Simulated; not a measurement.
Initial-state core-level shifts of neutral mendelevium when its valence configuration changes from [Rn] 5f13 7s2. Calculated with a radial shooting solver on a logarithmic mesh with Libxc functionals: non-relativistic Kohn-Sham, PBE, spin-polarised, spherical densities, point nucleus; open shells are filled with parallel spins first (spin-orbit coupling, left out, can overturn this in heavy ions); relativity is left out, which matters for an element this heavy. Shifts are changes of the shell-averaged eigenvalues in eV (positive: less bound); the change of the density at the nucleus, which sets a Mossbauer isomer shift, is in e/bohr^3, on a base of 7.46e+05.

valence                3d       5s       5p       5d  density at nucleus
5f12 6d1 7s2       -7.311   -6.843   -6.766   -6.545              +15.82
5f11 6d2 7s2      -14.632  -13.531  -13.363  -12.886              +31.43
5f14 7s1           +9.140   +8.858   +8.801   +8.635              -24.31
5f12.5 7s2 7p0.5   -5.342   -5.132   -5.097   -4.997              +10.89
5f13 6d2           +2.757   +2.781   +2.786   +2.803              -18.50
5f12 6d2 7s1       -5.103   -4.630   -4.551   -4.321               +4.20
5f11 7s2 7p2      -21.921  -20.777  -20.614  -20.152              +45.98
5f11 6d3 7s1      -12.098  -10.999  -10.829  -10.344              +18.75
5f11 6d3.5 7s0.5  -11.049   -9.949   -9.778   -9.290              +12.50

Run times: 10 timed runs behind this took 0.25 to 0.42 s of wall time each (median 0.28 s), on one thread (processor not recorded).
